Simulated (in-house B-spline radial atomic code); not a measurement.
Radial electron density of Cn, [Rn] 5f14 6d10 7s2. Computed with a B-spline radial code for spherical atoms: scalar-relativistic (X2C) HSE06, spin-polarised, spherical fractional occupations, Fermi nucleus of rms radius 6.07159 fm.

One-electron X2C: radii and densities carry no picture-change correction, so inner-shell <1/r> comes out high (for 1s by about 2 % at Z = 33, 5 % at 54, 10 % at 75, 30 % at 118) and <r> low.

Columns: r (bohr), 4πr²n(r) (electrons per bohr), bar.

```
0.000179    25.82 #####
0.000225    32.96 ######
0.000283    41.39 ########
0.000356     51.3 ##########
0.000447    62.77 ############
0.000563    76.19 ##############
0.000708    91.38 #################
0.000891    108.4 ####################
 0.00112    126.8 ########################
 0.00141    146.2 ###########################
 0.00177    165.2 ###############################
 0.00223    182.9 ##################################
 0.00281    196.8 #####################################
 0.00353    204.6 ######################################
 0.00444    204.4 ######################################
 0.00559    195.4 #####################################
 0.00703    179.2 ##################################
 0.00885    160.7 ##############################
  0.0111    148.8 ############################
   0.014    152.4 #############################
  0.0176    175.8 #################################
  0.0222    210.7 #######################################
  0.0279    234.8 ############################################
  0.0351    228.7 ###########################################
  0.0441    198.8 #####################################
  0.0555    182.2 ##################################
  0.0698    205.6 #######################################
  0.0879    233.6 ############################################
   0.111    209.4 #######################################
   0.139    163.8 ###############################
   0.175    165.7 ###############################
    0.22    181.5 ##################################
   0.277    137.4 ##########################
   0.348    82.46 ###############
   0.438    74.33 ##############
   0.551    72.89 ##############
   0.694    52.07 ##########
   0.873       33 ######
     1.1    22.25 ####
    1.38    14.79 ###
    1.74    8.901 ##
    2.19    4.849 #
    2.75    2.266 
    3.46   0.8149 
    4.35   0.2127 
    5.48  0.03641 
    6.89 0.003712 
    8.67 0.0001904
```

On this grid the curve has 4 maxima, near 0.00353, 0.0279, 0.0879, 0.22 bohr.

The 6d down radial function P(r) = rR(r), positive near the nucleus:

```json
{"r (bohr)": "0.00444", "P": "0.001454"}
{"r (bohr)": "0.00703", "P": "0.004446"}
{"r (bohr)": "0.0111", "P": "0.01306"}
{"r (bohr)": "0.0176", "P": "0.03614"}
{"r (bohr)": "0.0279", "P": "0.08807"}
{"r (bohr)": "0.0441", "P": "0.1705"}
{"r (bohr)": "0.0698", "P": "0.2133"}
{"r (bohr)": "0.111", "P": "0.04627"}
{"r (bohr)": "0.175", "P": "-0.2575"}
{"r (bohr)": "0.277", "P": "-0.104"}
{"r (bohr)": "0.438", "P": "0.4022"}
{"r (bohr)": "0.694", "P": "0.04383"}
{"r (bohr)": "1.1", "P": "-0.7371"}
{"r (bohr)": "1.74", "P": "-0.7748"}
{"r (bohr)": "2.75", "P": "-0.3821"}
{"r (bohr)": "4.35", "P": "-0.102"}
{"r (bohr)": "6.89", "P": "-0.01215"}
```

The calculation behind this took 1.8 s of wall time on one thread (processor not recorded).
